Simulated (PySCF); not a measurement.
Isomers of C4H6F2O2Si. Computed with TDDFT CAM-B3LYP/def2-SVPD, vertical, gas phase, core orbitals frozen in the response (PySCF). Geometries: GFN2-xTB; one conformer of each isolated species. Triplets are in the Tamm–Dancoff approximation.

A. `CC([SiH2]OC=O)=C(F)F`
B. `CO[SiH2]C(C=O)=C(F)F`
C. `O=C(O)[Si@H](F)C/C=C\F`
D. `O[SiH2]OC1=C(CF)[C@H]1F`

Lowest singlet levels (six at most, fewer where fewer were computed) with oscillator strengths:

1. 4.88 eV (f 0.005); 6.07 eV (f 0.051); 6.83 eV (f 0.006); 7.19 eV (f 0.433); 7.43 eV (f 0.022); 7.66 eV (f 0.014); T1 4.23 eV
2. 4.07 eV (f 0.000); 5.90 eV (f 0.076); 6.13 eV (f 0.221); 6.73 eV (f 0.025); 7.21 eV (f 0.002); 7.45 eV (f 0.021); T1 3.54 eV
3. 6.80 eV (f 0.017); 7.08 eV (f 0.093); 7.12 eV (f 0.014); 7.33 eV (f 0.127); 7.70 eV (f 0.015); 7.85 eV (f 0.022); T1 4.95 eV
4. 5.81 eV (f 0.001); 6.83 eV (f 0.028); 6.88 eV (f 0.004); 7.17 eV (f 0.240); 7.40 eV (f 0.075); 7.92 eV (f 0.018); T1 4.42 eV

**Question.** Which spectrum belongs to which structure?

**Answer.** 1 = C, 2 = B, 3 = D, 4 = A.
- A: S1 at 5.81 eV, HOMO-1→LUMO (81%), HOMO-1→LUMO+3 (8%); S1 has the pattern of n→π* at C=O; HOMO -9.03 and LUMO 0.57 eV.
- B: S1 at 4.07 eV, HOMO→LUMO (83%); Löwdin shares by element: HOMO oxygen 49% or more, carbon 24% or more, hydrogen 8% or more (atoms not listed hold the other 18%); LUMO carbon 59% or more, oxygen 24% or more (atoms not listed hold the other 17%); HOMO -9.52 and LUMO -0.91 eV.
- C: S1 at 4.88 eV, HOMO-1→LUMO (76%), HOMO→LUMO (13%); Löwdin shares by element: HOMO carbon 68% or more, fluorine 12% or more (atoms not listed hold the other 20%); LUMO oxygen 31%, carbon 29% or more, silicon 20% (atoms not listed hold the other 20%); HOMO -8.79 and LUMO -0.23 eV.
- D: S1 at 6.80 eV, HOMO→LUMO+1 (91%); Löwdin shares by element: HOMO carbon 58% or more, oxygen 18% or more (atoms not listed hold the other 23%); LUMO oxygen 40%, silicon 31%, hydrogen 15% or more; HOMO -8.88 and LUMO 0.73 eV.

Time and hardware: 4 timed runs behind this (TDDFT CAM-B3LYP/def2-SVPD; inputs of 15 atoms) needed 86 s to 2.2 min of wall time each, on one thread of various Arm Neoverse processors (where recorded). Some hosts were shared with other jobs.
